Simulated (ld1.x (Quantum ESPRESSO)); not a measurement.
**Pseudopotential generation for curium: RRKJ, LDA (PZ), scalar-relativistic.**

* Element: Cm
* Generator: ld1.x (Quantum ESPRESSO) 7.5
* Type: norm-conserving RRKJ (Kleinman–Bylander form)
* Functional: LDA (PZ)
* Relativity: scalar-relativistic
* Frozen core: [Xe] 4f14 5d10
* Valence charge: 18
* Reference configuration: 5f7 6s2 6p6 6d1 7s1 7p0 (charge +1)
* Partial waves: 6s (bound): rc 2.20 bohr; 6p (bound): rc 2.20 bohr; 5f (bound): rc 1.40 bohr; 6d (bound): rc 3.80 bohr
* Local potential: the d channel
* Core correction: none
* rho0: 0.02

Occupied shells without a wave of their own: 7s. They enter only through the test configuration that unscreens the potential.

Calculated quality:

```
Cutoffs needed           : 100 Ry and 140 Ry (the cutoffs (Ry, on a coarse ladder) from which the occupation-weighted sum of valence levels, in a spherical-Bessel basis at the reference potential, stays within 10 and 1 mRy of its value at 400 Ry)
Ghost test               : no extra level below or beside the all-electron valence levels (s, p, f, d tested) (spherical-Bessel basis up to 400 Ry, 20 bohr box)
Largest excitation error : -2032 meV (all-electron minus pseudo) for 5f7 6s2 6p6 6d0 7s0 7p0, out of 7 test configurations
```

The potential misses its own reference levels by up to 1.2 eV, so it is not fit for use.

Generation and tests took about 3 s on one core of a shared server CPU.
